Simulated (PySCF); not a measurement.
Cards and structures have been mixed up. Pair them.

Structures:
1. `FC1=CC=CC=C1F`
2. `[SiH2]1P[SiH2]P[SiH2]P1`
3. `CCC(=O)O`
4. `C[C@H]1CCS(=O)(=O)O1`

Card P (geometry PBE0-D3(BJ)/def2-SVP):
* Rotational constants A, B, C: 1.111, 1.076, 0.621 GHz
* Static isotropic polarisability (CAM-B3LYP/def2-SVPD): 161.1 au
* Dipole moment (CAM-B3LYP/def2-SVPD): 1.20 D
* Lowest triplet excitation (Tamm–Dancoff) (TDA CAM-B3LYP/def2-SVPD): 5.08 eV
* Isotropic shieldings of nuclei other than C and H, by class (GIAO CAM-B3LYP/pcSseg-1): 381 (3 Si), 593 (3 P) ppm
* HOMO energy (CAM-B3LYP/def2-SVPD): -8.37 eV
* Core binding energies (ΔSCF SCAN, pcX-2 on the ionised atom, pcseg-1 elsewhere, spin-free X2C, 2p3/2 from a spin–orbit splitting computed afterwards within the 2p shell): Si2p3/2 106.7 (×3), P2p3/2 135.9 (×3), Si1s 1846.5 (×3), P1s 2149.4 (×3) eV

Card Q (geometry PBE0-D3(BJ)/def2-SVP):
* Rotational constants A, B, C: 3.279, 2.231, 1.327 GHz
* Static isotropic polarisability (CAM-B3LYP/def2-SVPD): 67.8 au
* Isotropic shieldings of nuclei other than C and H, by class (GIAO PBE0/pcSseg-1): 317 (2 F) ppm
* Dipole moment (CAM-B3LYP/def2-SVPD): 2.64 D
* Strongest line among the 10 lowest singlet transitions (TDDFT CAM-B3LYP/def2-SVPD): S4 at 7.13 eV (174 nm, f = 0.593)
* Largest of the computed one-bond spin–spin couplings (means over like bonds) (B3LYP/pcJ-1, spin–dipole term left out for some pairs): 19F–13C -316.3 (×2), 13C–1H +171.1 (×2), 13C–1H +170.3 (×2), 13C–13C +85.6, 13C–13C +77.4 (×2), 13C–13C +63.8 (×2), 13C–13C +62.3 Hz
* HOMO energy (CAM-B3LYP/def2-SVPD): -8.62 eV

Card R (geometry PBE0-D3(BJ)/def2-SVP):
* Rotational constants A, B, C: 10.263, 3.846, 2.898 GHz
* Static isotropic polarisability (CAM-B3LYP/def2-SVPD): 45.1 au
* Vertical ionisation energy (ΔSCF CAM-B3LYP/def2-SVPD): 10.80 eV
* Largest of the computed one-bond spin–spin couplings (means over like bonds) (B3LYP/pcJ-1, spin–dipole term left out): 13C–1H +134.8 (×3), 13C–1H +131.4 (×2), 17O–1H -74.5, 13C–13C +58.8, 13C–13C +40.3, 17O–13C +33.6, 17O–13C +30.6 Hz
* Lowest singlet excitation (TDDFT CAM-B3LYP/def2-SVPD): 5.97 eV (208 nm, f = 0.000)
* Lowest triplet excitation (Tamm–Dancoff) (TDA CAM-B3LYP/def2-SVPD): 5.46 eV
* Isotropic shieldings of nuclei other than C and H, by class (GIAO B3LYP/pcSseg-2): -100 (1 O), 118 (1 O) ppm

Card S (geometry PBE0-D3(BJ)/def2-SVP):
* Rotational constants A, B, C: 3.050, 1.625, 1.445 GHz
* Static isotropic polarisability (CAM-B3LYP/def2-SVPD): 73.7 au
* Strongest line among the 6 lowest singlet transitions (TDDFT CAM-B3LYP/def2-SVPD): S6 at 8.61 eV (144 nm, f = 0.035)
* Lowest singlet excitation (TDDFT CAM-B3LYP/def2-SVPD): 7.90 eV (157 nm, f = 0.001)
* HOMO energy (CAM-B3LYP/def2-SVPD): -9.97 eV

All species are isolated and taken at one optimised geometry, non-relativistic unless stated; the electronic structure was computed with PySCF and density fitting. NMR classes are plain means over equivalent atoms (diastereotopic ones count apart unless rotation or inversion swaps them), as if these changed places fast.

Which card belongs to which structure?

P = 2, Q = 1, R = 3, S = 4. What ties each card to its structure:
- 1 (card Q), C6H4F2, monoisotopic mass 114.0 u, 8 heavy atoms: an asymmetric top with C = 1.327 GHz; polarisability 67.8 au for 58 electrons; dipole 2.64 D.
- 2 (card P), H9P3Si3, monoisotopic mass 185.9 u, 6 heavy atoms: core lines of P and Si; an asymmetric top with C = 0.621 GHz, the lowest such constant on the cards; polarisability 161.1 au for 96 electrons, the largest shown; dipole 1.20 D.
- 3 (card R), C3H6O2, monoisotopic mass 74.0 u, 5 heavy atoms: an asymmetric top with C = 2.898 GHz, the highest such constant on the cards; polarisability 45.1 au for 40 electrons, the smallest shown.
- 4 (card S), C4H8O3S, monoisotopic mass 136.0 u, 8 heavy atoms: an asymmetric top with C = 1.445 GHz; polarisability 73.7 au for 72 electrons.

Run times: 14 timed runs behind this (inputs of 11 to 16 atoms) took 12 s to 3.7 min of wall time each (median 42 s), on one thread (processor not recorded). Of these: PBE0/pcSseg-1 NMR shielding (12 atoms), 12 s; B3LYP/pcJ-1 indirect spin-spin coupling (2 runs, 11 to 12 atoms), 19 to 33 s each; CAM-B3LYP/pcSseg-1 NMR shielding (15 atoms), 35 s; B3LYP/pcSseg-2 NMR shielding (11 atoms), 37 s; TDDFT CAM-B3LYP/def2-SVPD (4 runs, 11 to 16 atoms), 51 s to 3.7 min each; PBE0-D3(BJ)/def2-SVP geometry optimisation (4 runs, 11 to 16 atoms), 24 s to 1.8 min each. Each time covers all that its run computed.
